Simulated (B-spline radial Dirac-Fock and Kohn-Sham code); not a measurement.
**Pa⁺: scattering cross sections and density moments**

System: the Pa⁺ ion, 1s2 2s2 2p6 3s2 3p6 3d10 4s2 4p6 4d10 4f14 5s2 5p6 5d10 5f2 6s2 6p6 7s2.

These are calculated numbers from a radial atomic solver; the model is Dirac-Fock densities.

```
Sum of ⟨r⟩                          : 54.62 bohr
Sum of ⟨r²⟩                         : 88.18 bohr²
Sum of ⟨1/r⟩                        : 770.91 per bohr
Langevin diamagnetic susceptibility : -69.8 × 10⁻⁶ cm³/mol
Lamb shielding (α²/3)Σ⟨1/r⟩         : 13680 ppm
```

Coherent scattering is the Thomson cross section weighted by f₀², without anomalous dispersion; incoherent scattering is Klein-Nishina weighted by S. The Lamb formula is the non-relativistic shielding expression. Electron correlation is left out.

```
hν (keV)  coherent (b)  incoherent (b)  incoherent per electron (b)
       1          5166           1.452                       0.0161
       5          3408           9.603                        0.107
      10          2122           16.67                        0.185
 17.4793          1214           23.68                        0.263
      50         295.0           34.92                        0.388
     100         96.63           36.82                        0.409
     200         28.87           33.55                        0.373
     500         5.356           25.28                        0.281
```

Incoherent scattering overtakes coherent scattering between 100 and 200 keV.
